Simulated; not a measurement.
Input (PBE/def2-TZVP):

Input:
```yaml
crystal:
  periodic: [false, false, false]
  atoms:
    - {symbol: C, position_ang: [-2.84577073, -0.28901947, -0.32232775]}
    - {symbol: C, position_ang: [-1.43655059, -0.60945325, -0.81149558]}
    - {symbol: C, position_ang: [-0.35157530, 0.02963427, 0.05162817]}
    - {symbol: C, position_ang: [1.05403071, -0.28896439, -0.43486690]}
    - {symbol: C, position_ang: [2.16277917, 0.31655487, 0.38058882]}
    - {symbol: O, position_ang: [2.00791705, 1.00843288, 1.35340048]}
    - {symbol: H, position_ang: [-2.99654218, -0.64537817, 0.69931474]}
    - {symbol: H, position_ang: [-3.60354036, -0.75589679, -0.95387814]}
    - {symbol: H, position_ang: [-3.02612622, 0.78845017, -0.32515462]}
    - {symbol: H, position_ang: [-1.29335332, -1.69506198, -0.82958070]}
    - {symbol: H, position_ang: [-1.32273064, -0.27125286, -1.84689134]}
    - {symbol: H, position_ang: [-0.45684970, -0.30333811, 1.08747631]}
    - {symbol: H, position_ang: [-0.48609788, 1.11421203, 0.07463772]}
    - {symbol: H, position_ang: [1.23326316, -1.37218177, -0.46186060]}
    - {symbol: H, position_ang: [1.20410469, 0.04102066, -1.47159276]}
    - {symbol: H, position_ang: [3.18705644, 0.07945161, 0.01916499]}
basis:
  gaussian:
    orbitals: def2-TZVP
hamiltonian:
  xc: {name: PBE}
relax: {f_tol: 0.003, max_steps: 100}
```

Output:

```
Functional definition: PBE
integrals: 0.17 GiB planned
1491 factors; their error is unknown
0.33 GiB of the device are held for the grids
1.27 GiB of device memory are held for the factors and their scratch space
mean field: 1.18 GiB planned
mean field evaluation 1: about -7369.1676 eV, gradient 9.1e1 eV
mean field evaluation 2: about -7329.9821 eV, gradient 1.5e2 eV
mean field evaluation 4: about -7387.3140 eV, gradient 2.4e1 eV
mean field evaluation 8: about -7388.3816 eV, gradient 2.7e-1 eV
mean field evaluation 16: about -7388.3322 eV, gradient 1.5e-3 eV
mean field -7388.33221932 eV, -271.5162010686 hartree, gradient 1.1e-5 eV, S^2 0.000000; 0 other end points of the search recorded, 0 dependent functions left out
the calculation of the forces begins
reference -7388.33226795 eV, -271.5162028557 hartree; 24, 24 occupied and 222, 222 virtual orbitals, 1491 factors
relax step   1: F+E_penalty+E_count = -7388.33221932 eV  Δ(F+E_penalty+E_count) = +0.000e0 eV  max|allowed force component| = 7.159e-1 eV/Å  Δτ_max = 0.0000 Å  (35 SCF iters, accepted)
these checks for a lower state are left out or cut short: starts, cluster_reference, orbital_swaps, neighbouring_geometries, increment
integrals: 0.17 GiB planned
1491 factors; their error is unknown
0.33 GiB of the device are held for the grids
1.27 GiB of device memory are held for the factors and their scratch space
mean field: 1.18 GiB planned
mean field evaluation 32: about -7388.3497 eV, gradient 1.6e-5 eV
mean field -7388.34970845 eV, -271.5168437823 hartree, gradient 1.6e-5 eV, S^2 0.000000; 0 other end points of the search recorded, 0 dependent functions left out
the calculation of the forces begins
reference -7388.34975728 eV, -271.5168455766 hartree; 24, 24 occupied and 222, 222 virtual orbitals, 1491 factors
relax step   2: F+E_penalty+E_count = -7388.34970845 eV  Δ(F+E_penalty+E_count) = -1.749e-2 eV  max|allowed force component| = 1.265e-1 eV/Å  Δτ_max = 0.0146 Å  (33 SCF iters, accepted)
these checks for a lower state are left out or cut short: starts, cluster_reference, orbital_swaps, neighbouring_geometries, increment
integrals: 0.17 GiB planned
1491 factors; their error is unknown
0.33 GiB of the device are held for the grids
1.27 GiB of device memory are held for the factors and their scratch space
mean field: 1.18 GiB planned
mean field -7388.35128505 eV, -271.5169017211 hartree, gradient 1.7e-5 eV, S^2 0.000000; 0 other end points of the search recorded, 0 dependent functions left out
the calculation of the forces begins
reference -7388.35133393 eV, -271.5169035176 hartree; 24, 24 occupied and 222, 222 virtual orbitals, 1491 factors
relax step   3: F+E_penalty+E_count = -7388.35128505 eV  Δ(F+E_penalty+E_count) = -1.577e-3 eV  max|allowed force component| = 1.513e-2 eV/Å  Δτ_max = 0.0047 Å  (33 SCF iters, accepted)
these checks for a lower state are left out or cut short: starts, cluster_reference, orbital_swaps, neighbouring_geometries, increment
integrals: 0.17 GiB planned
1491 factors; their error is unknown
0.33 GiB of the device are held for the grids
1.27 GiB of device memory are held for the factors and their scratch space
mean field: 1.18 GiB planned
mean field -7388.35129952 eV, -271.5169022531 hartree, gradient 1.7e-5 eV, S^2 0.000000; 0 other end points of the search recorded, 0 dependent functions left out
the calculation of the forces begins
reference -7388.35134841 eV, -271.5169040498 hartree; 24, 24 occupied and 222, 222 virtual orbitals, 1491 factors
relax step   4: F+E_penalty+E_count = -7388.35129952 eV  Δ(F+E_penalty+E_count) = -1.448e-5 eV  max|allowed force component| = 4.897e-3 eV/Å  Δτ_max = 0.0012 Å  (33 SCF iters, accepted)
these checks for a lower state are left out or cut short: starts, cluster_reference, orbital_swaps, neighbouring_geometries, increment
integrals: 0.17 GiB planned
1491 factors; their error is unknown
0.33 GiB of the device are held for the grids
1.27 GiB of device memory are held for the factors and their scratch space
mean field: 1.18 GiB planned
mean field -7388.35129520 eV, -271.5169020941 hartree, gradient 1.7e-5 eV, S^2 0.000000; 0 other end points of the search recorded, 0 dependent functions left out
the calculation of the forces begins
reference -7388.35134408 eV, -271.5169038904 hartree; 24, 24 occupied and 222, 222 virtual orbitals, 1491 factors
relax step   5: F+E_penalty+E_count = -7388.35129520 eV  Δ(F+E_penalty+E_count) = +4.326e-6 eV  max|allowed force component| = 1.193e-2 eV/Å  Δτ_max = 0.0018 Å  (33 SCF iters, rejected (line search))
these checks for a lower state are left out or cut short: starts, cluster_reference, orbital_swaps, neighbouring_geometries, increment
integrals: 0.17 GiB planned
1491 factors; their error is unknown
0.33 GiB of the device are held for the grids
1.27 GiB of device memory are held for the factors and their scratch space
mean field: 1.18 GiB planned
mean field evaluation 64: about -7388.3513 eV, gradient 1.8e-5 eV
mean field -7388.35130278 eV, -271.5169023729 hartree, gradient 1.8e-5 eV, S^2 0.000000; 0 other end points of the search recorded, 0 dependent functions left out
the calculation of the forces begins
reference -7388.35135167 eV, -271.5169041694 hartree; 24, 24 occupied and 222, 222 virtual orbitals, 1491 factors
relax step   6: F+E_penalty+E_count = -7388.35130278 eV  Δ(F+E_penalty+E_count) = -3.261e-6 eV  max|allowed force component| = 9.352e-4 eV/Å  Δτ_max = 0.0008 Å  (33 SCF iters, accepted)
integrals: 0.17 GiB planned
1491 factors; their error is unknown
0.33 GiB of the device are held for the grids
1.27 GiB of device memory are held for the factors and their scratch space
mean field: 1.18 GiB planned
mean field -7388.35130278 eV, -271.5169023729 hartree, gradient 1.8e-5 eV, S^2 0.000000; 1 other end points of the search recorded, 0 dependent functions left out
the calculation of the forces begins
reference -7388.35135167 eV, -271.5169041694 hartree; 24, 24 occupied and 222, 222 virtual orbitals, 1491 factors
Total energy: -7388.35135167 eV, -271.5169041694 hartree
Atom 0 at    -2.854249    -0.290307    -0.323884 Å, force     0.000766    -0.000170    -0.000260 eV/Å
Atom 1 at    -1.441351    -0.609873    -0.811944 Å, force    -0.000503     0.000116     0.000177 eV/Å
Atom 2 at    -0.352462     0.029966     0.052119 Å, force     0.000669    -0.000042    -0.000078 eV/Å
Atom 3 at     1.057763    -0.286439    -0.431440 Å, force    -0.000540     0.000561     0.000801 eV/Å
Atom 4 at     2.172029     0.318490     0.383030 Å, force     0.000935    -0.000059    -0.000109 eV/Å
Atom 5 at     2.021786     1.016705     1.364577 Å, force    -0.000649    -0.000121    -0.000150 eV/Å
Atom 6 at    -3.009480    -0.648884     0.705166 Å, force    -0.000089     0.000049    -0.000068 eV/Å
Atom 7 at    -3.617336    -0.760863    -0.960430 Å, force     0.000035     0.000067     0.000093 eV/Å
Atom 8 at    -3.039267     0.794766    -0.326321 Å, force    -0.000087    -0.000083     0.000026 eV/Å
Atom 9 at    -1.296376    -1.704182    -0.832026 Å, force     0.000047     0.000029    -0.000102 eV/Å
Atom 10 at    -1.325953    -0.270697    -1.856251 Å, force     0.000050    -0.000105    -0.000006 eV/Å
Atom 11 at    -0.458730    -0.303449     1.097400 Å, force    -0.000049     0.000164     0.000041 eV/Å
Atom 12 at    -0.488173     1.123582     0.077787 Å, force    -0.000046    -0.000015     0.000169 eV/Å
Atom 13 at     1.243507    -1.378034    -0.463220 Å, force    -0.000008    -0.000061    -0.000230 eV/Å
Atom 14 at     1.214210     0.041909    -1.477768 Å, force    -0.000006    -0.000198    -0.000132 eV/Å
Atom 15 at     3.204096     0.074518     0.011768 Å, force    -0.000524    -0.000134    -0.000172 eV/Å
Dipole moment:    -0.100883    -0.315287    -0.438356 e Å
```
